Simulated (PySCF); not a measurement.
An unknown is described by computed data only.

Elements present: C, H, O and P. Monoisotopic mass: 130.0184 u.

| Quantity | Value |
| --- | --- |
| Valence photoelectron | vertical ionisation energy: 7.98 eV [ΔSCF CAM-B3LYP/def2-SVPD] |
| Dipole | 2.23 D [CAM-B3LYP/def2-SVPD] |
| Polarisability | 90.0 au [CAM-B3LYP/def2-SVPD] |
| UV, first state | lowest singlet excitation: 4.83 eV (257 nm, f = 0.073) [TDDFT CAM-B3LYP/def2-SVPD] |
| Rotational structure | rotational constants A, B, C: 2.938, 1.503, 1.008 GHz [PBE0-D3(BJ)/def2-SVP] |
| Triplet | lowest triplet excitation (Tamm–Dancoff): 3.00 eV [TDA CAM-B3LYP/def2-SVPD] |
| UV, strongest line | among the 10 lowest singlet transitions: S7 at 6.72 eV (184 nm, f = 0.322) [TDDFT CAM-B3LYP/def2-SVPD] |
| 13C NMR | chemical shifts (computed TMS as zero) by class: 160.6 (1 C), 156.5 (1 C), 98.9 (1 C), 55.8 (1 C), 11.6 (1 C) ppm [GIAO KT2/pcSseg-1] |
| NMR, other nuclei | isotropic shieldings of nuclei other than C and H, by class: 7 (1 O), 229 (1 O), 203 (1 P) ppm [GIAO KT2/pcSseg-1] |

Gas-phase values; electronic properties from PySCF, density fitting. Levels stand in brackets. Isolated species at its PBE0-D3(BJ)/def2-SVP geometry (one conformer only). NMR classes are plain means over equivalent atoms (diastereotopic ones count apart unless rotation or inversion swaps them), as if these changed places fast.

**Question.** Which formula fits the mass and the elements?

**Answer.** C5H7O2P (calculated 130.0184). No other formula that holds each of these elements comes within 0.0003 u with a fitting electron parity and a possible valence count.

**Question.** Propose a structure and show how it fits.

**Answer.** Numbering: `[CH3:1][O:2][c:3]1[o:4][cH:5][p:6][c:7]1[CH3:8]`. 5 carbons fall into 5 classes; from least to most shielded: aromatic CH next to a ring oxygen [C5] (160.6 ppm), aromatic carbon bearing oxygen [C3] (156.5 ppm), substituted aromatic carbon [C7] (98.9 ppm), methoxy carbon [C1] (55.8 ppm), benzylic-type carbon [C8] (11.6 ppm). The other shieldings belong to: 7 ppm, furan-type oxygen [O4]; 229 ppm, aryl ether oxygen [O2]; 203 ppm, phosphorus bonded to 2 C [P6]. The first electron is taken from the HOMO, whose largest Löwdin shares are 0.27 on the aromatic CH next to a ring oxygen, 0.16 on the substituted aromatic carbon, 0.15 on the aromatic carbon bearing oxygen and 0.15 on the aryl ether oxygen. By its constants the optimised geometry is an asymmetric top. Structure: `COc1ocpc1C`. Computed isomers that give other values at the same levels: `C#C[P@@](C)(=O)C(C)=O` (rotational constant A: 2.004 GHz; this holds for the one conformer computed); `COc1cpc(C)o1` (rotational constant A: 3.176 GHz; this holds for the one conformer computed); `C=C[P@](=O)(O)C#CC` (lowest singlet excitation: 5.74 eV (216 nm, f = 0.001)). The assignments are read from this structure; whether some other isomer fits the data as well wasn't checked.

Conformer computed: `[CH3:1][O:2][c:3]1[o:4][cH:5][p:6][c:7]1[CH3:8]`: C1–O2–C3–O4 -8°.

Wall-clock times with 15 atoms in the input: KT2/pcSseg-1 NMR shielding, 30 s; PBE0-D3(BJ)/def2-SVP geometry optimisation (3 runs), 38 s to 2 min each; TDDFT CAM-B3LYP/def2-SVPD (2 runs), 1.7 to 6.3 min each. They ran on one thread of various Arm Neoverse and Intel Xeon processors (where recorded). The times give a sense of scale, and aren't a controlled comparison. Some hosts were shared, so the times are rough.
